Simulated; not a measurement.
Problem. Name a neutral molecule of C, O, Sn and H with HOMO energy (ωB97M-V/def2-TZVPP) between -9.85 and -9.55 eV and size of the dipole moment (ωB97M-V/def2-TZVPP) between 1.35 and 1.65 D (PBE0-D4/def2-TZVP geometry).

Solution. `CC[O][SnH3]` (-9.83 eV, 1.37 D); `CC[O][SnH2][CH3]` (-9.67 eV, 1.39 D). Other molecules can fit too; these were computed, each in one conformer that needn't be the lowest.

Wall-clock time of a run on species here: PBE0-D4/def2-TZVP vibrational analysis, 2.9 min. It ran on 4 threads of Arm Neoverse V1. Shared host; development build.
